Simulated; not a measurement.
H6NSi2, charge +1, singlet, geometry from GFN2-xTB (a state made from the parent by changing its charge); B3LYP/def2-SVPD.

The program was given this input:
Input:
```yaml
crystal:
  periodic: [false, false, false]
  atoms:
    - {symbol: Si, position_ang: [1.57939099, -0.22831290, -0.37213996]}
    - {symbol: N, position_ang: [0.21295467, 0.27471267, 0.43612364]}
    - {symbol: Si, position_ang: [-1.60449880, 0.08479715, 0.14382497]}
    - {symbol: H, position_ang: [1.37230307, -0.99108403, -1.58520431]}
    - {symbol: H, position_ang: [2.88280611, 0.11167872, 0.16188778]}
    - {symbol: H, position_ang: [0.36241125, 0.80974485, 1.28698283]}
    - {symbol: H, position_ang: [-2.05155863, -0.61889996, 1.33975423]}
    - {symbol: H, position_ang: [-1.64636094, -0.69060775, -1.09026078]}
    - {symbol: H, position_ang: [-2.05877417, 1.46539996, 0.03038467]}
basis:
  gaussian:
    orbitals: def2-SVPD
hamiltonian:
  xc: b3lyp
total_charge: 1
```

The log (banner, timings and long lists left out):

```
Functional definition: B3LYP
1033 factors; their error is unknown
mean field evaluation 1: about -17317.5635 eV, gradient 8.0e1 eV
mean field evaluation 2: about -17267.4949 eV, gradient 1.4e2 eV
mean field evaluation 4: about -17331.0431 eV, gradient 4.4e0 eV
mean field evaluation 8: about -17331.1008 eV, gradient 4.7e-2 eV
mean field evaluation 16: about -17331.1975 eV, gradient 3.5e-5 eV
mean field -17331.19750825 eV, -636.9097609207 hartree, gradient 3.5e-5 eV, S^2 0.000000; 0 other end points of the search recorded, 0 dependent functions left out
reference -17331.19778845 eV, -636.9097712177 hartree; 20, 20 occupied and 96, 96 virtual orbitals, 1033 factors
Total energy: -17331.19778845 eV, -636.9097712177 hartree
```
